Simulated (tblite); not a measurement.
Torsional barriers computed with GFN2-xTB (tblite), climbing-image nudged elastic band, gas phase; electronic energies of the top image counted from the start geometry. The bands met a force threshold of 0.05 eV/Å; their tops weren't refined or checked by frequencies and can lie a kcal/mol or more above the method's true saddle points. Atom numbers follow the mapped SMILES.

**Question.** Rank the forward barriers of these bands, lowest first.
A. `[CH3:1][C:2]([CH3:3])([OH:4])[C:5]([F:6])([F:7])[F:8]`: C1–C2–C5–F6 from -63° to 56°
B. `[CH:1]#[C:2][CH2:3][C@@H:4]([CH2:5][F:6])[O:7][CH3:8]`: C3–C4–O7–C8 from 168° to -65°
C. `[H]/[N:8]=[CH:7]\[CH2:6][C@@H:5]1[C:2](=[CH2:1])[CH2:3][CH2:4]1`: C4–C5–C6–C7 from 71° to -179°

**Answer.** C (2.1 kcal/mol), A (3.4 kcal/mol), B (4.2 kcal/mol).

```
               SMILES                    ends of the turned bond  barrier (kcal/mol)  end above start (kcal/mol)  dihedral at top (°)  bond at start (Å)  bond at top (Å)  Eyring rate at 298 K (s⁻¹)
[H]/N=C\C[C@H]1CCC1=C          allylic carbon / chain CH2 carbon                 2.1                         0.6                  125              1.528            1.536                   2 × 10^11
     CC(C)(O)C(F)(F)F        carbinol carbon (C–OH) / CF3 carbon                 3.4                         0.0                   -4              1.545            1.566                   2 × 10^10
     C#CC[C@@H](CF)OC  sp3 carbon bound to oxygen / ether oxygen                 4.2                         2.5                 -130              1.411            1.422                    5 × 10^9
```

Rates take the electronic barrier for the free energy of activation. GFN2-xTB barriers can miss by several kcal/mol, and conformer orders can be wrong, so the ranking may change at better levels.

Timing: 3 timed runs behind this (inputs of 15 to 19 atoms) needed 1.5 to 3.9 s of wall time each, on one thread of Arm Neoverse V2 or Intel Xeon Platinum 8375C. The hosts were shared with other jobs, which can slow a run.
